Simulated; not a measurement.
Problem. All-electron calculation, Dirac Kohn-Sham, PBEsol, spin-unpolarised, spherical densities, point nucleus; open shells are shared between the two j in proportion to 2j + 1. Program: a radial shooting solver on a logarithmic mesh with Libxc functionals. Each species is in its NIST ground configuration. Rank Rn3+, Tl3+, Os3+, W3+, Re3+, Au3+, Pb3+, Pt3+, Hf3+, At3+, Hg3+, Po3+, Bi3+, Ir3+, Ta3+ by Delta-SCF ionisation energy (eV), largest first.

Solution. Tl3+ 51.802, Hg3+ 49.769, Au3+ 47.725, Pt3+ 45.665, Bi3+ 45.465, Ir3+ 43.588, Pb3+ 42.708, Os3+ 41.488, Rn3+ 40.009, Re3+ 39.361, At3+ 37.494, W3+ 37.203, Ta3+ 35.014, Po3+ 34.907, Hf3+ 32.797.

Run times: 30 timed runs behind this took 0.15 to 0.19 s of wall time each (median 0.17 s), on one thread (processor not recorded).
